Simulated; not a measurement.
The gadolinium ion Gd3+, 61 electrons, occupied as [Kr] 4d10 4f7.25 5s2 5p5.75 (fractional occupations, a model configuration). Calculated with a radial shooting solver on a logarithmic mesh with Libxc functionals: scalar-relativistic Kohn-Sham, LDA (Slater exchange, Perdew-Wang correlation), spin-polarised, spherical densities, point nucleus; open shells are filled with parallel spins first (spin-orbit coupling, left out, can overturn this in heavy ions).

Unscreened Slater integrals over Kohn-Sham orbitals (eV). They are taken over the spin-up orbitals. Empty in this configuration: 5d.

\begin{tabular}{lr}
integral & value \\ \hline
F0(4f,4f) & 29.807 \\
F2(4f,4f) & 14.006 \\
F4(4f,4f) & 8.7538 \\
F6(4f,4f) & 6.2878 \\
F0(4f,5p) & 19.212 \\
F2(4f,5p) & 6.7572 \\
G2(4f,5p) & 3.5848 \\
G4(4f,5p) & 2.7649 \\
F0(4f,5s) & 21.446 \\
G3(4f,5s) & 4.1470 \\
F0(4f,5d) & 14.559 \\
F2(4f,5d) & 3.8655 \\
F4(4f,5d) & 1.9333 \\
G1(4f,5d) & 1.9061 \\
G3(4f,5d) & 1.5353 \\
G5(4f,5d) & 1.1675 \\
F0(5p,5p) & 16.096 \\
F2(5p,5p) & 8.6927 \\
F0(5p,5s) & 17.166 \\
G1(5p,5s) & 11.503 \\
F0(5p,5d) & 13.185 \\
F2(5p,5d) & 6.4660 \\
G1(5p,5d) & 7.6059 \\
G3(5p,5d) & 4.7133 \\
F0(5s,5s) & 18.553 \\
F0(5s,5d) & 13.686 \\
G2(5s,5d) & 4.8426 \\
F0(5d,5d) & 11.541 \\
F2(5d,5d) & 6.1047 \\
F4(5d,5d) & 4.0628 \\
\end{tabular}

Derived for the open shells (J is the average intra-shell exchange parameter used in DFT+U). 4f: F4/F2 = 0.625, F6/F2 = 0.449, J = (286 F2 + 195 F4 + 250 F6)/6435 = 1.132 eV. 5p: J = F2/5 = 1.739 eV.

Time and hardware: the calculation behind this took 0.37 s (wall time) on one thread (processor not recorded).
